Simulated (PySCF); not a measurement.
The PySCF input:
```python
from pyscf import gto, scf, cc

mol = gto.M(
    atom='''
C    -0.00321860   -0.72310986    0.74098122
C    -0.14926074    0.65486258    0.76135888
C     0.14871370   -0.77776372   -0.63542029
C     0.00323715    0.72727827   -0.74525266
H    -0.00656200   -1.47425761    1.51069329
H    -0.30703081    1.39951873    1.51456422
H     0.30636277   -1.54960601   -1.36076760
H     0.88393419    1.26012121   -1.10389175
H    -0.87353323    1.07662001   -1.29060109
''',
    basis='6-31g',
    spin=1,
    verbose=3,
)

mf = scf.UHF(mol)
mf.kernel()

mycc = cc.CCSD(mf)
mycc.diis_space = 10
mycc.kernel()
print('E(CCSD) = %.10f' % mycc.e_tot)
```

Task: What SCF-reference dipole moment does CCSD/6-31G (PySCF) give?

Result: 0.04 D

Task: What number of basis functions does CCSD/6-31G give?

Result: 46

Task: Estimate the SCF-reference Mulliken (on the basis functions themselves) charges in atom order that CCSD/6-31G returns for this input.

Result: C1 -0.15, C2 -0.22, C3 -0.22, C4 -0.36, H5 0.21, H6 0.20, H7 0.20, H8 0.17, H9 0.17

Task: Predict the SCF-reference <S^2> from CCSD/6-31G.

Result: 0.985

These values belong to the state on which the SCF converged, which isn't shown to be the lowest.

Task: Roughly what does it cost on one core?

Result: about 12 core-seconds (a rough figure).
